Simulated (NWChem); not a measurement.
System: InNH₄F₂; SMILES of its parts N.[F][InH][F]

Here is an NWChem input.

```
start job
memory heap 200 mb stack 900 mb global 1100 mb
geometry units angstroms noautosym nocenter noautoz
  In    -0.372425    -0.190439     0.000000
  H     -1.243251    -1.654496     0.000000
  F     -0.163298     0.963383    -1.595164
  F     -0.163298     0.963383     1.595164
  N      1.936513    -0.252002     0.000000
  H      2.148969     0.309510     0.827362
  H      2.515727    -1.089338     0.000000
  H      2.148969     0.309510    -0.827362
end
basis spherical
  In library def2-svp
  H library def2-svp
  F library def2-svp
  N library def2-svp
end
ecp
  In library def2-ecp
end
dft
  xc b3lyp
  iterations 150
end
property
  response 1 0.0773
end
task dft property
```

Structure relaxed at the PBE0/def2-SVP level. B3LYP is NWChem's, with the RPA form of VWN correlation. def2 effective core potentials on In; no spin-orbit coupling.

Field at 589 nm.

Task: What results follow from this input? (B3LYP/def2-SVP with def2 effective core potentials on In.) Quantities: isotropic polarisability (bohr³); anisotropy (bohr³).

Result: 
```yaml
isotropic polarisability (bohr³): 37.8
anisotropy (bohr³): 9.1
```
